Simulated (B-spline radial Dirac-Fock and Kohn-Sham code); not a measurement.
Relativistic shifts of the levels of Bk⁵⁺

System: Bk⁵⁺, configuration [Rn] 5f6.

Both columns are ΔSCF binding energies of the configuration average from a radial atomic solver: non-relativistic Hartree-Fock with a point nucleus, and Dirac-Fock with a finite nucleus and the Coulomb interaction alone, averaged over the two j levels with weights 2j+1.

| shell | Hartree-Fock (eV) | Dirac-Fock (eV) | shift (eV) | shift (%) |
| --- | --- | --- | --- | --- |
| 1s | 112836.6 | 132511.4 | +19674.76 | +17.44 |
| 2s | 19983.8 | 25468.1 | +5484.30 | +27.44 |
| 2p | 19344.6 | 21243.6 | +1898.99 | +9.82 |
| 3s | 5234.5 | 6657.2 | +1422.66 | +27.18 |
| 3p | 4919.2 | 5466.6 | +547.39 | +11.13 |
| 3d | 4336.1 | 4303.6 | -32.49 | -0.75 |
| 4s | 1442.7 | 1837.5 | +394.72 | +27.36 |
| 4p | 1293.3 | 1438.6 | +145.34 | +11.24 |
| 4d | 1015.7 | 1002.0 | -13.61 | -1.34 |
| 4f | 627.8 | 579.1 | -48.75 | -7.77 |
| 5s | 381.6 | 481.1 | +99.49 | +26.07 |
| 5p | 319.3 | 350.6 | +31.33 | +9.81 |
| 5d | 207.6 | 199.7 | -7.85 | -3.78 |
| 5f | 81.08 | 70.43 | -10.65 | -13.14 |
| 6s | 103.1 | 123.9 | +20.84 | +20.21 |
| 6p | 81.30 | 86.37 | +5.07 | +6.24 |

Relativity binds 1s, 2s, 2p, 3s, 3p, 4s, 4p, 5s, 5p, 6s, 6p more strongly, among those listed most of all 2s in relative terms, and 3d, 4d, 4f, 5d, 5f more weakly, because the contracted s and p shells screen the nucleus better.

Values without a named source are computed, but for edge energies of neutral atoms, which are taken from tables.
